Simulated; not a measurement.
Reaction (formal exchange of groups at a B–B bond): `BB(C)[SiH2]F` + `C/C=C(/C)F` → `CB(F)[SiH2]F` + `B/C(C)=C/C`

Calculated with an electronic-structure code (gas phase, PBE0-D4/def2-TZVP geometries, no zero-point term in ΔE). CCSD(T)/CBS adds triple-zeta CCSD(T) − MP2 to the extrapolated MP2 energy (def2 sets, frozen cores). Double bonds are as drawn, so ΔE can hold a change between cis and trans. Functionals use def2-TZVPP. B3LYP here is the variant with VWN-RPA as its local correlation; programs differ in this. One conformer a species, not always the lowest.

```
             level  ΔE (kcal/mol)  difference from CCSD(T)/CBS
            PBE-D4          -47.3                          5.9
         r2SCAN-D4          -48.8                          4.4
           PBE0-D4          -49.0                          4.2
          B3LYP-D4          -50.8                          2.4
           ωB97X-V          -50.1                          3.1
           ωB97M-V          -51.5                          1.7
            B2PLYP          -52.8                          0.4
               PBE          -47.1                          6.1
            r2SCAN          -48.8                          4.4
              PBE0          -48.8                          4.4
             B3LYP          -50.4                          2.8
     HF/def2-TZVPP          -53.7                         -0.5
    MP2/def2-TZVPP          -56.3                         -3.1
SCS-MP2/def2-TZVPP          -55.3                         -2.1
   CCSD/def2-TZVPP          -52.8                          0.4
CCSD(T)/def2-TZVPP          -53.1                          0.1
     HF/def2-QZVPP          -53.8                         -0.6
    MP2/def2-QZVPP          -56.3                         -3.1
SCS-MP2/def2-QZVPP          -55.4                         -2.2
      HF/CBS(def2)          -53.9                         -0.7
     MP2/CBS(def2)          -56.3                         -3.1
    CCSD/CBS(def2)          -52.9                          0.3
       CCSD(T)/CBS          -53.2                            0
```

Largest T1 diagnostic among the species: 0.013.

From PBE to PBE0 (25 % exact exchange), in def2-TZVPP and without D4, ΔE moves by −1.7 kcal/mol.

CCSD(T)/CBS has its own doubt, a few kJ/mol and more with outer-core shells, so smaller differences from it don't rank the levels.

Wall times of runs on species here (10 to 14 atoms): PBE-D4/def2-TZVPP single point (4 runs), 1.2 to 3.3 s each; B97M-V/def2-TZVPP single point, 3.2 s; B3LYP-D4/def2-TZVPP single point (4 runs), 1.9 to 6 s each; wB97M-V/def2-TZVPP single point (4 runs), 4.2 to 14 s each; PBE0-D4/def2-TZVP relaxation (4 runs), 8 to 74 s each; CCSD(T)/def2-TZVPP single point (4 runs), 39 s to 3.9 min each. They ran on 4 threads of various Arm Neoverse and Intel Xeon processors. The hosts were shared, and the program was a development build.
